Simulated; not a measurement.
Results at the PBE0-D4/def2-TZVP geometry: HOMO–LUMO gap (ωB97M-V/def2-TZVPP) 8.84 eV; size of the dipole moment (B3LYP/def2-TZVPP) 1.05 D; HOMO–LUMO gap (PBE0/def2-TZVPP) 4.69 eV.

Each molecule was computed in one conformer, which needn't be the lowest.

Which molecule gave them?
A. `C[Si]1(F)CS1`
B. `O=C([SiH3])S[SiH3]`
C. `CB[Te]C`
D. `[BH2][Al]([CH2]F)[O]C`

D. The others give `CB[Te]C`: 9.40, 1.45, 5.49; `C[Si]1(F)CS1`: 11.24, 2.40, 7.21; `O=C([SiH3])S[SiH3]`: 10.25, 1.00, 5.86.

B3LYP here is the variant with VWN-RPA as its local correlation; programs differ in this.

Wall-clock times of runs on species here: PBE0-D4/def2-TZVP relaxation (4 runs), 23 to 75 s each. They ran on 4 threads of Arm Neoverse V1. Shared hosts; development build.
